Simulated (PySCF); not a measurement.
CH8AsB3.
Bonds: B1–As2, As2–B3, As2–B4, B4–C5. Hydrogens: H6, H7 on B1; H8, H9 on B3; H10 on B4; H11, H12, H13 on C5.

Torsions of this conformer, `[BH2:1][As:2]([BH2:3])[BH:4][CH3:5]`: B1–As2–B4–C5 164°.

The closed-shell ground state was solved at several levels (PySCF, density fitting, gas phase). The structure is a single GFN2-xTB conformer in the gas phase; no vibrational or solvent corrections. Relativistic effects, spin–orbit coupling among them, are left out although an element past zinc is present.

```csv
level,basis functions,total energy (Eh),HOMO (eV),LUMO (eV),gap (eV),dipole (D)
PBE0/pcSseg-1,149,-2352.6172,-7.48,-2.28,5.20,0.96
B3LYP/pcJ-1 (pcSseg-1 on As),229,-2353.1489,-7.27,-2.44,4.83,0.95
```

Question: Estimate the row for CAM-B3LYP/def2-SVPD, a basis of 182 functions; the other rows only guide the guess.

Answer: Total energy -2352.9778 Eh, HOMO -8.54 eV, LUMO -1.17 eV, gap 7.37 eV, dipole 0.93 D.

Question: Over all these levels, which gives the widest orbital gap and which the narrowest?

Answer: CAM-B3LYP/def2-SVPD (range-separated hybrid) has the widest, 7.37 eV, and B3LYP/pcJ-1 (pcSseg-1 on As) (global hybrid, 20 % exact exchange) the narrowest, 4.83 eV. Functional and basis both differ between the two, so the spread mixes both effects.

Question: How far do the dipole and the HOMO energy spread over the levels?

Answer: The dipole runs from 0.93 to 0.96 D (mean 0.94 D) and the HOMO from -8.54 to -7.27 eV.

Run times: 3 timed runs behind this (inputs of 13 atoms) took 20 to 54 s of wall time each, on one thread of Arm Neoverse V2. Among them: PBE0/pcSseg-1 NMR shielding, 20 s; TDDFT CAM-B3LYP/def2-SVPD, 28 s. This isn't a like-for-like benchmark. The hosts were shared with other jobs.
